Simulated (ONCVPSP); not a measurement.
## Th (Z = 90) ONCV: all-electron and pseudo phase curves

```
Element                 : Th
Generator               : ONCVPSP 4.0.1
Type                    : optimised norm-conserving Vanderbilt (ONCV)
Functional              : PW91
Relativity              : scalar-relativistic
Frozen core             : [Xe] 4f14 5d10
Valence charge          : 12
Reference configuration : 6s2 6p6 6d2 7s2
Partial waves           : 6s+7s: rc 2.50 bohr, ncon 4, nbas 8, qcut 5.3 1/bohr, 3 projectors, debl 2.9 Ha; 6p: rc 2.45 bohr, ncon 3, nbas 6, qcut 5.6 1/bohr, 1 projector; 6d: rc 4.00 bohr, ncon 4, nbas 9, qcut 4.1 1/bohr, 2 projectors, debl 1.5 Ha; f scattering state at 0.04 Ha: rc 3.25 bohr, ncon 4, nbas 9, qcut 3.9 1/bohr, 2 projectors, debl 0.6 Ha
Local potential         : polynomial inside 2.45 bohr (lpopt 5, dvloc0 3 Ha)
Core correction         : none
```

In the f channel the program set the typed energies aside and used -0.141, 0.459 Ha.

The phase is arctan(r·R′/R) of the radial function R(r), unwrapped; energies in Ha, scanned from -3 to 5 Ha. A pole is an energy at which the radial function vanishes at the test radius. The pseudo phase is shifted by a multiple of π to meet the all-electron one at the reference energy, and phase errors are pseudo minus all-electron; the curves can meet again beyond the range given. Levels narrower than the energy grid can be missing from the lists of poles.

Problem. For each channel, where are the poles, and over which energies does the pseudopotential scatter like the atom?

Solution.

```
channel  radius (bohr)  reference energy (Ha)  poles, all-electron     poles, pseudo  unbroken range about the reference energy with phases within 0.05 rad  phase error 1 Ha above the reference energy (rad)
      s           2.55                  -0.16          -1.52, 2.77       -1.52, 2.77                                                        the whole range                                             +0.000
      p           2.49                  -0.86          -0.37, 4.37       -0.37, 3.70                                                              below 1.4                                             +0.003
      d           4.06                  -0.11     0.03, 1.49, 3.81  0.03, 1.49, 3.71                                                              below 2.4                                             -0.000
      f           3.29                  -0.14    -0.09, 1.60, 4.37       -0.09, 1.72                                                              below 1.9                                             +0.006
```

Phases in the s channel:

```csv
E (Ha),all-electron,pseudo
-2.98,1.310,1.310
-2.76,1.280,1.280
-2.54,1.235,1.235
-2.32,1.154,1.154
-2.10,0.940,0.940
-1.88,-0.283,-0.283
-1.66,-1.415,-1.415
-1.44,-1.625,-1.625
-1.22,-1.720,-1.720
-1.00,-1.790,-1.790
-0.78,-1.859,-1.859
-0.56,-1.942,-1.942
-0.34,-2.059,-2.059
-0.12,-2.254,-2.254
0.10,-2.622,-2.622
0.32,-3.259,-3.259
0.54,-3.857,-3.857
0.76,-4.183,-4.183
0.98,-4.356,-4.356
1.20,-4.458,-4.458
1.42,-4.526,-4.526
1.64,-4.575,-4.575
1.86,-4.612,-4.612
2.08,-4.642,-4.642
2.30,-4.667,-4.667
2.52,-4.689,-4.689
2.74,-4.710,-4.710
2.96,-4.729,-4.729
3.18,-4.748,-4.748
3.40,-4.767,-4.767
3.62,-4.788,-4.788
3.84,-4.811,-4.811
4.06,-4.839,-4.839
4.28,-4.873,-4.873
4.50,-4.920,-4.920
4.72,-4.988,-4.987
4.94,-5.102,-5.101
```

Time and hardware: the ONCVPSP run behind this needed 8.2 s on one thread (processor not recorded).
